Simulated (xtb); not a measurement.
xtb input (GFN2-xTB):

```bash
xtb mol.xyz --gfn 2 --ohess tight --chrg 0 --uhf 1
```
mol.xyz:
```
16

C     -2.28805392    -0.08487522    -0.17724827
C     -0.99682558    -0.43940121     0.48908288
C      0.17160865     0.12922470    -0.24207196
C      1.51264950    -0.21049686     0.42327764
C      2.73858548     0.26472545    -0.30999951
Cl     2.85278560     2.06856156    -0.25841519
H     -2.33170891    -0.40420121    -1.20755543
H     -2.43160878     1.05395028    -0.21997867
H     -3.15723868    -0.48224589     0.30552823
H     -0.94985943    -1.49830352     0.50125119
H     -1.02185703    -0.09847906     1.55638976
H      0.11602874     1.23661376    -0.26081260
H      0.19517131    -0.21736642    -1.24309324
H      1.50499349    -1.36091944     0.49216788
H      1.48642999     0.11550268     1.47398004
H      2.74879846    -0.03901837    -1.35471855
```

Output:

```
           -------------------------------------------------
          |                Calculation Setup                |
           -------------------------------------------------

           -------------------------------------------------
          |                 G F N 2 - x T B                 |
           -------------------------------------------------

        Reference                      10.1021/acs.jctc.8b01176
      * Hamiltonian:
        H0-scaling (s, p, d)           1.850000    2.230000    2.230000
        zeta-weighting                 0.500000
      * Dispersion:
        s8                             2.700000
        a1                             0.520000
        a2                             5.000000
        s9                             5.000000
      * Repulsion:
        kExp                           1.500000    1.000000
        rExp                           1.000000
      * Coulomb:
        alpha                          2.000000
        third order                    shell-resolved
        anisotropic                    true
        a3                             3.000000
        a5                             4.000000
        cn-shift                       1.200000
        cn-exp                         4.000000
        max-rad                        5.000000

          ...................................................
          :                      SETUP                      :
          :.................................................:
          :  # basis functions                  40          :
          :  # atomic orbitals                  39          :
          :  # shells                           23          :
          :  # electrons                        37          :
          :  max. iterations                   250          :
          :  Hamiltonian                  GFN2-xTB          :
          :  restarted?                      false          :
          :  GBSA solvation                  false          :
          :  PC potential                    false          :
          :  electronic temp.          300.0000000     K    :
          :  accuracy                    1.0000000          :
          :  -> integral cutoff          0.2500000E+02      :
          :  -> integral neglect         0.1000000E-07      :
          :  -> SCF convergence          0.1000000E-05 Eh   :
          :  -> wf. convergence          0.1000000E-03 e    :
          :  Broyden damping             0.4000000          :
          :  net charge                          0          :
          :  unpaired electrons                  1          :
          ...................................................

 iter      E             dE          RMSdq      gap      omega  full diag
   1    -20.4477367 -0.204477E+02  0.322E+00    4.80       0.0  T
   2    -20.4934228 -0.456861E-01  0.170E+00    5.33       1.0  T
   3    -20.4950452 -0.162245E-02  0.103E+00    5.10       1.0  T
   4    -20.4963484 -0.130314E-02  0.283E-01    5.23       1.0  T
   5    -20.4972782 -0.929825E-03  0.977E-02    5.17       1.0  T
   6    -20.4973123 -0.341125E-04  0.356E-02    5.19       1.0  T
[...]
   6 C    6 C           3     1.5083106     1.5252485     1.4756414
   6 C   17 Cl          1     1.6974552     1.6974552     1.6974552

           -------------------------------------------------
          |               Frequency Printout                |
           -------------------------------------------------
 projected vibrational frequencies (cm⁻¹)
eigval :       -0.00    -0.00    -0.00     0.00     0.00     0.00
Molecule has no symmetry elements
It seems to be the C1 point group
eigval :       45.24    75.35   108.83   182.94   231.12   269.08
eigval :      378.78   424.67   481.23   734.44   779.83   843.51
eigval :      936.42   951.23  1017.17  1070.12  1091.73  1121.27
eigval :     1141.17  1205.29  1230.94  1257.36  1272.73  1279.02
eigval :     1315.30  1355.30  1415.56  1458.41  1489.59  1496.69
eigval :     1502.58  1505.76  2959.41  2965.20  2969.89  2980.47
eigval :     2983.38  2990.30  3032.54  3034.92  3039.78  3094.61
 reduced masses (amu)
   1:  9.15   2: 14.31   3: 25.02   4: 22.83   5: 15.05   6: 20.42   7: 18.60   8:  9.06
   9:  8.65  10:  7.82  11:  2.50  12: 12.73  13:  7.98  14:  9.37  15:  8.78  16: 13.55
  17:  3.02  18:  4.07  19:  6.21  20:  3.26  21: 10.32  22:  4.61  23:  8.06  24:  7.36
  25:  8.58  26:  5.28  27:  3.78  28:  3.60  29:  2.36  30:  2.32  31:  3.67  32:  4.84
  33:  3.15  34:  2.16  35:  1.97  36:  1.83  37:  1.53  38:  1.64  39:  1.79  40:  1.87
  41:  1.72  42:  1.59  43:  1.90  44:  1.53  45:  1.96  46:  1.90  47:  1.30  48:  1.82
 IR intensities (km·mol⁻¹)
   1:  0.09   2:  0.02   3:  0.23   4:  0.15   5:  0.07   6:  0.14   7:  0.34   8:  0.13
   9:  0.02  10:  1.20  11:  0.06  12:  3.84  13:  6.06  14:  5.98  15: 29.21  16:  5.97
  17:  6.92  18:  0.59  19:  3.12  20:  2.74  21:  3.83  22:  3.73  23:  3.26  24:  8.16
  25:  4.89  26: 12.33  27: 18.02  28:  3.50  29:  8.28  30:  2.89  31:  8.43  32:  0.42
  33:  1.10  34:  2.02  35:  0.10  36:  0.30  37:  3.14  38:  1.52  39: 13.11  40:  4.27
  41:  2.12  42: 26.76  43: 73.77  44: 57.66  45: 55.17  46: 53.71  47: 29.58  48: 14.60
 Raman intensities (Ä⁴*amu⁻¹)
   1:  0.00   2:  0.00   3:  0.00   4:  0.00   5:  0.00   6:  0.00   7:  0.00   8:  0.00
   9:  0.00  10:  0.00  11:  0.00  12:  0.00  13:  0.00  14:  0.00  15:  0.00  16:  0.00
  17:  0.00  18:  0.00  19:  0.00  20:  0.00  21:  0.00  22:  0.00  23:  0.00  24:  0.00
  25:  0.00  26:  0.00  27:  0.00  28:  0.00  29:  0.00  30:  0.00  31:  0.00  32:  0.00
  33:  0.00  34:  0.00  35:  0.00  36:  0.00  37:  0.00  38:  0.00  39:  0.00  40:  0.00
  41:  0.00  42:  0.00  43:  0.00  44:  0.00  45:  0.00  46:  0.00  47:  0.00  48:  0.00
 output can be read by thermo (or use thermo option).
 writing <g98.out> molden fake output.
 recommended (thermochemical) frequency scaling factor: 1.0
           -------------------------------------------------
          |             Thermodynamic Functions             |
           -------------------------------------------------

c1  symmetry found (for desy threshold:  0.10E+00) used in thermo

          ...................................................
          :                      SETUP                      :
          :.................................................:
          :  # frequencies                          42      :
          :  # imaginary freq.                       0      :
          :  linear?                             false      :
          :  only rotor calc.                    false      :
          :  symmetry                               c1      :
          :  rotational number                       1      :
          :  scaling factor                  1.0000000      :
          :  rotor cutoff                   50.0000000 cm⁻¹ :
          :  imag. cutoff                  -20.0000000 cm⁻¹ :
          :.................................................:

    mode    ω/cm⁻¹     T·S(HO)/kcal·mol⁻¹    T·S(FR)/kcal·mol⁻¹   T·S(vib)
   ------------------------------------------------------------------------
       1     45.24    -1.49535 ( 40.12%)    -1.08591 ( 59.88%)    -1.25018
       2     75.35    -1.19514 ( 83.76%)    -0.93489 ( 16.24%)    -1.15287
       3    108.83    -0.98080 ( 95.74%)    -0.82601 (  4.26%)    -0.97419
       4    182.94    -0.68520 ( 99.45%)    -0.67221 (  0.55%)    -0.68513
       5    231.12    -0.55762 ( 99.78%)    -0.60298 (  0.22%)    -0.55772
       6    269.08    -0.47767 ( 99.88%)    -0.55793 (  0.12%)    -0.47776
   ------------------------------------------------------------------------

   temp. (K)  partition function   enthalpy   heat capacity  entropy
Note: The following floating-point exceptions are signalling: IEEE_UNDERFLOW_FLAG IEEE_DENORMAL
normal termination of xtb
                                   cal/mol     cal/K/mol   cal/K/mol   J/K/mol
 298.15  VIB   249.                 3362.506     20.711     21.255
         ROT  0.320E+06              888.752      2.981     28.175
         INT  0.797E+08             4251.258     23.692     49.430
         TR   0.105E+28             1481.254      4.968     39.862
         TOT                        5732.5118    28.6605    89.2918   373.5967

       T/K    H(0)-H(T)+PV         H(T)/Eh          T*S/Eh         G(T)/Eh
   ------------------------------------------------------------------------
    298.15    0.913534E-02    0.145186E+00    0.424254E-01    0.102760E+00
   ------------------------------------------------------------------------

         :::::::::::::::::::::::::::::::::::::::::::::::::::::
         ::                  THERMODYNAMIC                  ::
         :::::::::::::::::::::::::::::::::::::::::::::::::::::
         :: total free energy         -20.185279766672 Eh   ::
         ::.................................................::
         :: total energy              -20.288039924802 Eh   ::
         :: zero point energy           0.136050216631 Eh   ::
         :: G(RRHO) w/o ZPVE           -0.033290058501 Eh   ::
         :: G(RRHO) contrib.            0.102760158130 Eh   ::
         :::::::::::::::::::::::::::::::::::::::::::::::::::::

optimized geometry written to: xtbopt.xyz

           -------------------------------------------------
          | TOTAL ENERGY              -20.288039924802 Eh   |
          | TOTAL ENTHALPY            -20.142854369058 Eh   |
          | TOTAL FREE ENERGY         -20.185279766672 Eh   |
          | GRADIENT NORM               0.000280836970 Eh/α |
          | HOMO-LUMO GAP               5.211331538331 eV   |
           -------------------------------------------------

------------------------------------------------------------------------
------------------------------------------------------------------------
 total:
 SCF:
 ANC optimizer:
 analytical hessian:
```
